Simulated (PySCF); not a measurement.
B(H)(Br)(vinyl) (C2H4BBr), SMILES C=CBBr. Heavy atoms are numbered as in [BH:1]([Br:3])[CH:4]=[CH2:5]. Hydrogens are named by the atom that carries them.

Geometry: B3LYP-D3(BJ)/def2-SVP. The structure was generated by enumeration, and PubChem lists no compound with its InChIKey, so it may never have been made. Other conformers were not sampled.

Method: PySCF with PBE/def2-TZVP.

ESP charges are fitted to the potential on shells at 1.4 to 2.0 van der Waals radii. Atomic charges (e), one atom of each kind:

```
atom      Löwdin  ESP fit  Mulliken  meta-Löwdin    IAO
--------  ------  -------  --------  -----------  -----
B1 (BH)    -0.70     0.08      0.02   (withheld)   0.00
H on B1     0.07    -0.04      0.03         0.03   0.03
Br3         0.50    -0.09     -0.10   (withheld)  -0.01
C4 (CH)    -0.17    -0.06     -0.16        -0.20  -0.27
C5 (CH2)   -0.11    -0.31     -0.17        -0.16  -0.22
H on C4     0.16     0.10      0.11   (withheld)   0.16
H on C5     0.13     0.17      0.13         0.13   0.16
```

Task: What belongs in the gaps? (An estimate is asked for; the answer gives what the named calculation found.)

Result: 
- B1 (BH), meta-Löwdin: 0.00
- Br3, meta-Löwdin: -0.05
- H on C4, meta-Löwdin: 0.13

Computed Mayer and Wiberg (Löwdin basis) orders of the bonds:
| bond | Mayer | Wiberg |
|---|---|---|
| B1–Br3 | 1.30 | 2.08 |
| B1–C4 | 1.13 | 1.35 |
| C4–C5 | 1.82 | 2.06 |
